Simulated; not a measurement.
Reactions of `O[Si](O)(O)Cl`.

Isolated molecules relaxed with PBE0-D4/def2-TZVP; ΔE leaves out vibrations. CCSD(T)/CBS is the MP2 limit (def2-TZVPP, def2-QZVPP) plus CCSD(T) − MP2 in def2-TZVPP, frozen cores. This one scheme is used for every species, atoms too. DFT in def2-TZVPP. Open shells (•) are unrestricted, without spin–orbit coupling. Spin–orbit coupling would lower the free atoms: a little for Cl, O, Si. For Ga, Se outer-core shells are correlated without core-valence functions, so the limit isn't a true one: a few kJ/mol of doubt a bond, and 10 to 20 or more in all where bonds break to atoms. Scalar relativity is left out up to krypton. Each species was taken in one conformer, which may not be the lowest.

| reaction | CCSD/CBS(def2) (kJ/mol) | r2SCAN-D4 (kJ/mol) | MP2/CBS(def2) (kJ/mol) | CCSD(T)/CBS(def2) (kJ/mol) |
| --- | --- | --- | --- | --- |
| `O[Si](O)(O)Cl` → hydrogen peroxide + `O[Si]Cl` | 717 | 711 | 746 | 710 |
| `O[Si](O)(O)Cl` + `C=CS` → `C=CS[Si](O)(O)O` + HCl | 49 | 46 | 44 | 44 |
| `O[Si](O)(O)Cl` + `OC[SiH2]Cl` → `O[Si](O)(Cl)[SiH2]Cl` + `OCO` | 159 | 153 | 166 | 157 |
| `O[Si](O)(O)Cl` + `[F][Ga]([SH])[SeH]` → `O[Si](O)(O)[SeH]` + `[F][Ga]([SH])[Cl]` | 37 | 37 | 37 | 37 |
| `O[Si](O)(O)Cl` → H• + `[O][Si](O)(O)Cl`• | 541 | 513 | 567 | 546 |
| `O[Si](O)(O)Cl` → Cl• + 3 H• + 3 O• + Si• | 3195 | 3234 | 3374 | 3251 |

Largest T1 diagnostic: 0.015, for `[O][Si](O)(O)Cl`•.

Wall-clock times of runs on species here (2 to 13 atoms): PBE0-D4/def2-TZVPP single point (13 runs), 0.2 to 19 s each on 2 to 4 threads, plus one NVIDIA H100 GPU for 2 of the runs; PBE0-D4/def2-TZVP vibrational analysis (10 runs), 1.5 s to 2.7 min each on 2 to 4 threads, plus one NVIDIA H100 GPU for 2 of the runs. They ran on various AMD EPYC, Arm Neoverse and Intel Xeon processors (where recorded). Some hosts and some GPUs were shared, and the program was a development build.
